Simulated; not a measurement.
Species: Es I. Configuration: [Rn] 5f11 7s1 7p1 (not the ground configuration).

Calculated with a radial shooting solver on a logarithmic mesh with Libxc functionals: scalar-relativistic Kohn-Sham, SCAN, spin-unpolarised, spherical densities, finite nucleus; meta-GGA in the generalised Kohn-Sham scheme; Fermi nuclear charge, rms radius 5.85 fm (estimated from 0.836 A^(1/3) + 0.57 fm).

Energy parts (hartree):
part                       energy
total                 -33799.3876
kinetic                41076.6172
electron-nucleus      -86779.3260
Hartree                12444.7625
exchange-correlation    -541.4414

Orbitals (lengths in bohr, moments of r in powers of bohr; r(max) is where P^2 peaks; r(90%) holds 90 % of the orbital's charge):
| orbital | occ. | eigenvalue (hartree) | <r^2> | r(90%) | r(max) |
|---|---|---|---|---|---|
| 1s | 2 | -5113.021 | 0.0002113 | 0.0228 | 0.007062 |
| 2s | 2 | -985.4798 | 0.003123 | 0.0802 | 0.04294 |
| 2p | 6 | -795.6773 | 0.002916 | 0.0799 | 0.03756 |
| 3s | 2 | -255.2138 | 0.02002 | 0.194 | 0.1221 |
| 3p | 6 | -203.2406 | 0.02217 | 0.207 | 0.1268 |
| 3d | 10 | -163.0055 | 0.01863 | 0.195 | 0.1042 |
| 4s | 2 | -68.08096 | 0.09096 | 0.406 | 0.2713 |
| 4p | 6 | -51.10921 | 0.1083 | 0.445 | 0.2932 |
| 4d | 10 | -35.70937 | 0.1174 | 0.471 | 0.2959 |
| 4f | 14 | -20.08561 | 0.1118 | 0.476 | 0.2539 |
| 5s | 2 | -15.62925 | 0.3740 | 0.814 | 0.5534 |
| 5p | 6 | -10.22499 | 0.4800 | 0.928 | 0.6192 |
| 5d | 10 | -4.97189 | 0.6494 | 1.10 | 0.6895 |
| 6s | 2 | -2.19636 | 1.850 | 1.83 | 1.166 |
| 6p | 6 | -0.98685 | 3.027 | 2.38 | 1.423 |
| 5f | 11 | -0.24071 | 1.669 | 1.87 | 0.8498 |
| 7s | 1 | -0.19044 | 17.18 | 5.82 | 3.200 |
| 7p | 1 | -0.06072 | 38.22 | 8.64 | 4.771 |

The highest occupied level is 7p at -1.652 eV. Summed over all electrons, <r^2> = 109.7 bohr^2, which gives a Langevin (diamagnetic) susceptibility term of -86.9 x 10^-6 cm^3/mol.

Run on one thread of a shared host, so times are rough (Arm Neoverse V2): 0.16 s of CPU time, 0.16 s wall, 12 iterations on 2440 mesh points.
